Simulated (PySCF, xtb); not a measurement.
B(Me)(vinyl)(NH2) (C₃H₈BN), SMILES C=CB(C)N. Atoms are numbered in the order given.

```xyz
13

B      0.2175     0.2207     0.3658
C      1.3625    -0.0941     1.4136
H      1.3601    -1.1642     1.6862
H      1.3027     0.4952     2.3433
H      2.3507     0.0966     0.9570
C      0.1513    -0.5731    -0.9933
C     -0.9772    -0.8637    -1.6589
H      1.0885    -0.9709    -1.4083
H     -0.9870    -1.4520    -2.5834
H     -1.9595    -0.5381    -1.2943
N     -0.7456     1.2032     0.6330
H     -0.7814     1.7225     1.5021
H     -1.4626     1.4703    -0.0315
```
Charge 0, spin multiplicity 1.

Geometry optimised at B3LYP-D3(BJ)/def2-SVP. This is a generated structure with no PubChem entry under its InChIKey; it may be hypothetical. The values are those of a single conformer.

The numbers are results of PySCF with C-PCM-PBE0/def2-SVP, not measurements.

The values are the electrostatic part of the solvation free energy, E(continuum) − E(gas) at the gas-phase geometry, in a cavity of scaled van der Waals radii (PySCF's table); cavitation and dispersion terms are not included. In vacuum the orbital gap is 7.02 eV. The dipole moment in vacuum is 1.45 D.

Q: Estimate the values in water (ε = 78.36), methanol (ε = 32.61), benzene (ε = 2.27). (The exact figures need the calculation; the answer reports its results.)

A: 
```tsv
solvent	ε	ΔG(elec) (kcal/mol)	dipole (D)	gap (eV)
water	78.36	-3.5	1.88	6.99
methanol	32.61	-3.4	1.87	6.99
benzene	2.27	-1.9	1.66	7.01
```

For comparison, GFN2-xTB/ALPB(water) (xtb, at the GFN2-xTB geometry, all terms of that model) gives -2.8 kcal/mol.
